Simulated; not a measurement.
Consider the formal exchange of groups at a C–N bond: `NCCN` + `BN` → `NBCCN` + NH₃.

Isolated molecules relaxed with PBE0-D4/def2-TZVP; ΔE leaves out vibrations. CBS: MP2 limit from def2 TZ/QZ plus the TZ coupled-cluster correction, frozen cores. This one scheme is used for every species. DFT in def2-TZVPP. B3LYP here is the variant with VWN-RPA as its local correlation; programs differ in this. One conformer a species, not always the lowest.

| level | ΔE (kcal/mol) | difference from CCSD(T)/CBS |
| --- | --- | --- |
| r2SCAN-D4 | -17.4 | 0.0 |
| PBE0-D4 | -17.1 | 0.3 |
| ωB97X-V | -16.1 | 1.3 |
| PBE | -16.3 | 1.1 |
| r2SCAN | -17.2 | 0.2 |
| B3LYP | -15.6 | 1.8 |
| SCS-MP2/def2-TZVPP | -16.7 | 0.7 |
| HF/def2-QZVPP | -14.6 | 2.8 |
| MP2/def2-QZVPP | -18.1 | -0.7 |
| SCS-MP2/def2-QZVPP | -16.9 | 0.5 |
| CCSD(T)/CBS | -17.4 | 0 |

Largest T1 diagnostic among the species: 0.012.

The D4 term adds −0.8 kcal/mol with B3LYP and −0.5 kcal/mol with PBE0; it sums over pairs of atoms, weighted by their polarisabilities, and B3LYP, whose exchange is more repulsive, gets the larger term. In def2-TZVPP, CCSD(T) changes the Hartree–Fock value by −2.3 kcal/mol (the triples alone add −0.2 kcal/mol) and MP2 changes it by −3.3 kcal/mol.

CCSD(T)/CBS has its own doubt, a few kJ/mol and more with outer-core shells, so smaller differences from it don't rank the levels.

Wall times of runs on species here (4 to 14 atoms): PBE0-D4/def2-TZVPP single point (4 runs), 0.46 to 2 s each; CCSD(T)/def2-TZVPP single point (4 runs), 1.6 s to 2 min each. They ran on 2 to 4 threads of various AMD EPYC, Arm Neoverse and Intel Xeon processors (where recorded). Some hosts were shared with other jobs. The program was a development build.
